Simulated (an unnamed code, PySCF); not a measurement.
PySCF was given this input:
```python
from pyscf import gto, scf, mp

mol = gto.Mole()
mol.atom = '''
    C     0.00000000    0.00000000    0.00000000
    H    -0.02919909    1.10223453   -0.00753304
    H     0.96917603   -0.52580274    0.00772045
    H    -0.93997694   -0.57643180   -0.00018741
'''
mol.basis = 'def2-svp'
mol.charge = 1
mol.verbose = 4
mol.build()

mf = scf.RHF(mol)
mf.kernel()

pt = mp.MP2(mf, frozen=1)
pt.kernel()
print('E(MP2) = %.10f' % pt.e_tot)
```

Problem. Write the same job for the unnamed code.

Solution. Several could match; the one computed here: 
Unnamed-code input:
```yaml
crystal:
  periodic: [false, false, false]
  atoms:
    - {symbol: C, position_ang: [0.00000000, 0.00000000, 0.00000000]}
    - {symbol: H, position_ang: [-0.02919909, 1.10223453, -0.00753304]}
    - {symbol: H, position_ang: [0.96917603, -0.52580274, 0.00772045]}
    - {symbol: H, position_ang: [-0.93997694, -0.57643180, -0.00018741]}
basis:
  gaussian:
    orbitals: def2-SVP
total_charge: 1
magnetization: {spin_polarized: false}
correlation: {method: mp2, electrons: outside_noble_gas}
accuracy: high
```

Both were run: PySCF gave -39.309103 Eh and the unnamed code -39.309103 Eh, 0.000 mEh apart.
